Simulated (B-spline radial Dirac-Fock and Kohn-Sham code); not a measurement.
Pu⁸³⁺: scattering cross sections and density moments

System: the Pu⁸³⁺ ion, [Ne] 3s1.

The run's input, task.json:

```json
{"items": [{
  "Z": 94,
  "q": 83,
  "cfg": [[1, 0, 2], [2, 0, 2], [2, 1, 6], [3, 0, 1]],
  "A": 244,
  "rrms": 5.8948,
  "do": ["scatter"],
  "s": [0.0, 0.05, 0.1, 0.15, 0.2, 0.25, 0.3, 0.35, 0.4, 0.45, 0.5, 0.6, 0.7, 0.8, 0.9, 1.0, 1.1, 1.2, 1.4, 1.6, 1.8, 2.0, 2.5, 3.0, 3.5, 4.0, 5.0, 6.0],
  "pz": [0, 0.1, 0.14, 0.19, 0.27, 0.38, 0.53, 0.74, 1.0, 1.4, 2.0, 2.8, 3.9, 5.5, 7.7, 11.0, 15.0, 21.0, 29.0, 41.0, 57.0],
  "hv_scatter": [1000, 2000, 5000, 10000, 17479.3, 20000, 200000, 1000000]
}]}
```

Run with: `python xray_run.py task.json out`

Level of theory: Dirac-Fock orbitals of the configuration average with a finite nucleus; a radial B-spline solver.

```
Sum of ⟨r⟩                          : 0.5678 bohr
Sum of ⟨r²⟩                         : 0.04630 bohr²
Sum of ⟨1/r⟩                        : 493.42 per bohr
Langevin diamagnetic susceptibility : -0.0367 × 10⁻⁶ cm³/mol
Lamb shielding (α²/3)Σ⟨1/r⟩         : 8758 ppm
```

Coherent scattering is the Thomson cross section weighted by f₀², without anomalous dispersion; incoherent scattering is Klein-Nishina weighted by S. The Lamb formula is the non-relativistic shielding expression. Electron correlation is left out. A dash stands where the photon energy is too low for the approximation behind that column; near and below the binding energies the other columns are rough too.

| hν (keV) | coherent (b) | incoherent (b) | incoherent per electron (b) |
| --- | --- | --- | --- |
| 1 | 80.48 | – | – |
| 2 | 80.43 | – | – |
| 5 | 80.09 | – | – |
| 10 | 78.91 | – | – |
| 17.4793 | 75.86 | – | – |
| 20 | 74.56 | – | – |
| 200 | 11.26 | 2.871 | 0.261 |
| 1000 | 0.7165 | 2.167 | 0.197 |

Incoherent scattering overtakes coherent scattering between 200 and 1000 keV.

Values without a named source are computed, but for edge energies of neutral atoms, which are taken from tables.
